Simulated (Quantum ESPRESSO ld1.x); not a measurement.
Pb, 82 electrons, occupied as [Hg] 6p2.

Calculated with ld1.x of Quantum ESPRESSO 7.5: scalar-relativistic Kohn-Sham, PW91, spin-unpolarised, spherical densities, point nucleus.

Energy parts (eV):
part                      energy
total                  -568277.5
kinetic                 642545.6
electron-nucleus      -1419047.0
Hartree                 218789.8
exchange-correlation    -10565.8

Orbitals (lengths in bohr, moments of r in powers of bohr; <r^-3> diverges for s and p1/2; r(max) is where P^2 peaks; r(90%) holds 90 % of the orbital's charge):
| orbital | occ. | eigenvalue (eV) | <r^4> | <r^-3> | r(max) | r(90%) |
|---|---|---|---|---|---|---|
| 1s | 2 | -88145.5 | 3.529e-07 | - | 0.009837 | 0.0294 |
| 2s | 2 | -15765.7 | 0.00005095 | - | 0.05713 | 0.105 |
| 2p | 6 | -13521.0 | 0.00004234 | 29570 | 0.04760 | 0.100 |
| 3s | 2 | -3784.58 | 0.001828 | - | 0.1611 | 0.256 |
| 3p | 6 | -3141.13 | 0.002042 | 6861 | 0.1613 | 0.264 |
| 3d | 10 | -2485.46 | 0.001568 | 832.8 | 0.1314 | 0.248 |
| 4s | 2 | -856.808 | 0.03992 | - | 0.3622 | 0.550 |
| 4p | 6 | -645.985 | 0.05371 | 1687 | 0.3823 | 0.594 |
| 4d | 10 | -402.168 | 0.07225 | 181.1 | 0.3883 | 0.641 |
| 4f | 14 | -132.986 | 0.1190 | 36.71 | 0.3498 | 0.720 |
| 5s | 2 | -144.249 | 0.9569 | - | 0.7885 | 1.21 |
| 5p | 6 | -85.8835 | 1.727 | 313.5 | 0.8816 | 1.41 |
| 5d | 10 | -21.2078 | 6.939 | 21.15 | 1.072 | 1.98 |
| 6s | 2 | -12.1129 | 58.14 | - | 1.962 | 3.40 |
| 6p | 2 | -3.5435 | 322.3 | 19.83 | 2.648 | 5.19 |
| 7s | 0 | -0.6443 | 8032 | - | 6.984 | 11.5 |

The highest occupied level is 6p at -3.543 eV. For comparison, the ionisation energy in NIST's Atomic Spectra Database is 7.417 eV (measured). In exact Kohn-Sham theory the highest level is minus the ionisation energy, but local and semilocal functionals leave it too shallow, through self-interaction and a potential that decays too fast; potentials with the right tail come closer. Summed over all electrons, <r^2> = 74.41 bohr^2, which gives a Langevin (diamagnetic) susceptibility term of -58.9 x 10^-6 cm^3/mol.

Beside tabulated values, note that spin-unpolarised runs miss the spin-polarisation part of the exchange energy of open shells, and scalar-relativistic runs lack spin-orbit coupling.

Run time: the calculation behind this needed 1.1 s of wall time on one thread (processor not recorded).
